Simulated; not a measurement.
Results of a calculation; reference values are marked as such.
Bi19+, 64 electrons, occupied as [Kr] 4d10 4f12 5s2 5p2 6s2 (not the ground configuration). Level of theory: scalar-relativistic Kohn-Sham, PBE, spin-polarised, spherical densities, finite nucleus; open shells are filled with parallel spins first (spin-orbit coupling, left out, can overturn this in heavy ions); Fermi nuclear charge, rms radius 5.5211 fm (a radial shooting solver on a logarithmic mesh with Libxc functionals).

Unscreened Slater integrals over Kohn-Sham orbitals (hartree). They are taken over the spin-up orbitals. Empty in this configuration: 5d.

\begin{tabular}{lr}
integral & value \\ \hline
F0(6s,6s) & 0.68800 \\
F0(6s,5p) & 0.80338 \\
G1(6s,5p) & 0.084439 \\
F0(6s,5s) & 0.81766 \\
G0(6s,5s) & 0.056821 \\
F0(6s,4f) & 0.89717 \\
G3(6s,4f) & 0.046805 \\
F0(6s,5d) & 0.78487 \\
G2(6s,5d) & 0.12758 \\
F0(5p,5p) & 1.1013 \\
F2(5p,5p) & 0.59676 \\
F0(5p,5s) & 1.1433 \\
G1(5p,5s) & 0.77306 \\
F0(5p,4f) & 1.3401 \\
F2(5p,4f) & 0.44553 \\
G2(5p,4f) & 0.14579 \\
G4(5p,4f) & 0.13359 \\
F0(5p,5d) & 1.0459 \\
F2(5p,5d) & 0.55525 \\
G1(5p,5d) & 0.69661 \\
G3(5p,5d) & 0.44449 \\
F0(5s,5s) & 1.1932 \\
F0(5s,4f) & 1.4283 \\
G3(5s,4f) & 0.17522 \\
F0(5s,5d) & 1.0796 \\
G2(5s,5d) & 0.51157 \\
F0(4f,4f) & 2.1919 \\
F2(4f,4f) & 1.1263 \\
F4(4f,4f) & 0.72616 \\
F6(4f,4f) & 0.52839 \\
F0(4f,5d) & 1.2433 \\
F2(4f,5d) & 0.37847 \\
F4(4f,5d) & 0.19335 \\
G1(4f,5d) & 0.11494 \\
G3(4f,5d) & 0.12149 \\
G5(4f,5d) & 0.10190 \\
F0(5d,5d) & 1.0004 \\
F2(5d,5d) & 0.53380 \\
F4(5d,5d) & 0.36934 \\
\end{tabular}

Derived for the open shells (J is the average intra-shell exchange parameter used in DFT+U). 4f: F4/F2 = 0.645, F6/F2 = 0.469, J = (286 F2 + 195 F4 + 250 F6)/6435 = 0.09259 hartree. 5p: J = F2/5 = 0.1194 hartree.

Cost: the calculation behind this took 0.4 s of wall time on one thread (processor not recorded).
